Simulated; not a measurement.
Task: Spin polarisation of the 3d4 shell in the chromium ion Cr2+. Start: [Ar] 3d(up 2, down 2); electrons of 3d are moved from spin down to spin up, other shells keep equal spins. All-electron calculation, scalar-relativistic Kohn-Sham, PBEsol, spin-polarised, spherical densities, finite nucleus; Fermi nuclear charge, rms radius of each element as measured or else 0.836 A^(1/3) + 0.57 fm. Program: a radial shooting solver on a logarithmic mesh with Libxc functionals. Estimate the energy gained and the exchange splitting at a moment of 4 Bohr magnetons.

Result: At moment 4 the spin-polarisation energy is -3.784 eV and the 3d exchange splitting 3.822 eV, that is 0.956 eV per Bohr magneton; E = -I m^2/4 would give I = 0.946 eV.

Timing: two timed runs behind this needed 0.16 s of wall time each, on one thread (processor not recorded).
